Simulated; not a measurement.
The same molecule with X = B, Al, Ga, In. PBE0-D4/def2-TZVP geometries, multiplicity 1.

Elements past krypton have def2 core potentials. Scalar relativity is left out up to krypton.

```json
{"X": "B", "molecule": "`BN(C)C`", "mean X–H bond length / Å": "1.198", "mean X–N bond length / Å": "1.385", "LUMO energy (PBE0/def2-TZVPP) / eV": "0.17", "size of the dipole moment (B3LYP/def2-TZVPP) / D": "1.98", "zero-point energy (PBE0-D4/def2-TZVP) / kJ/mol": "275.3"}
{"X": "Al", "molecule": "`C[N](C)[AlH2]`", "mean X–H bond length / Å": "1.584", "mean X–N bond length / Å": "1.772", "LUMO energy (PBE0/def2-TZVPP) / eV": "-0.76", "size of the dipole moment (B3LYP/def2-TZVPP) / D": "1.04", "zero-point energy (PBE0-D4/def2-TZVP) / kJ/mol": "251.5"}
{"X": "Ga", "molecule": "`C[N](C)[GaH2]`", "mean X–H bond length / Å": "1.561", "mean X–N bond length / Å": "1.820", "LUMO energy (PBE0/def2-TZVPP) / eV": "-0.83", "size of the dipole moment (B3LYP/def2-TZVPP) / D": "0.82", "zero-point energy (PBE0-D4/def2-TZVP) / kJ/mol": "251.0"}
```

Q: Give the row for X = In, `C[N](C)[InH2]`. (Estimate.)

A: The calculation gave: 
```json
{"X": "In", "molecule": "`C[N](C)[InH2]`", "mean X–H bond length / Å": "1.712", "mean X–N bond length / Å": "2.019", "LUMO energy (PBE0/def2-TZVPP) / eV": "-1.21", "size of the dipole moment (B3LYP/def2-TZVPP) / D": "0.20", "zero-point energy (PBE0-D4/def2-TZVP) / kJ/mol": "245.0"}
```

From B to In the mean X–H bond length isn't monotonic: highest at In, lowest at B; the mean X–N bond length rises at each step, by 0.634 Å in all; the LUMO energy (PBE0/def2-TZVPP) falls at each step, by 1.38 eV in all; the zero-point energy (PBE0-D4/def2-TZVP) falls at each step, by 30.3 kJ/mol in all. Bonds lengthen as the atom grows down the group. Dipoles are sizes alone, and their direction can turn along the series.

B3LYP here is the variant with VWN-RPA as its local correlation; programs differ in this.

Positive LUMOs are unbound, so they and the gaps depend on the basis.

Wall-clock times of runs on species here (12 atoms): PBE0-D4/def2-TZVPP single point (4 runs), 2.5 to 6 s each; PBE0-D4/def2-TZVP relaxation (4 runs), 21 to 36 s each; PBE0-D4/def2-TZVP vibrational analysis (4 runs), 2.3 to 5.2 min each. They ran on 2 to 4 threads of Arm Neoverse V1 (where recorded). Some hosts were shared, so the times are rough. The program was a development build.
